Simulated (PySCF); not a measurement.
Compound: C₈H₁₅P.
Atom-mapped SMILES: `[CH3:1][CH:2]([CH3:3])/[CH:4]=[P:5]\[CH:6]1[CH2:7][CH2:8][CH2:9]1`

NICS = −σ at a ghost point: NICS(0) at the centroid of the ring atoms, NICS(1) 1 Å to either side along the normal of their mean plane, zz for the tensor component along that normal. Level: GIAO PBE0/pcSseg-1 (PySCF, non-relativistic, gas phase) on the GFN2-xTB geometry, one conformer.

Ring bond lengths (Å), with Mayer bond orders in brackets: C6–C7 1.541 (1.00), C7–C8 1.535 (1.05), C8–C9 1.534 (1.05), C9–C6 1.544 (0.98).

Task: What do the NICS probes read (ppm)?

Result: 
| ring | type | NICS(0) | NICS(1), two faces | NICS(1)zz, two faces | rms pucker (Å) | centre to ring atoms, mean (Å) |
| --- | --- | --- | --- | --- | --- | --- |
| C6–C7–C8–C9 | 4-membered carbocycle; formal bonds all single | 1.3 | 0.5 / 0.3 | 5.4 / 6.5 | 0.06 | 1.09 |

Task: What can be read from them?

Result: 
- C6–C7–C8–C9: mean NICS(1)zz 5.9 ppm, deshielded. C6, C7, C8, C9 have four or more neighbours, and the NICS criterion for π rings isn't applied.

Task: At the first NICS(1) probe listed for ring C6–C7–C8–C9, 1 Å off the ring, how large is the induced field along the normal in 1 T applied along it?

Result: NICSzz × B0 = 5.4 ppm × 1 T = 5 μT, along the applied field.

Cost: about 2.5 min of CPU time on one thread; the machine was shared, so the figure is rough. This is the whole shielding run at PBE0/pcSseg-1, SCF included.

Conformer computed: `[CH3:1][CH:2]([CH3:3])/[CH:4]=[P:5]\[CH:6]1[CH2:7][CH2:8][CH2:9]1`: C1–C2–C4–P5 119°, C4–P5–C6–C7 -177°.
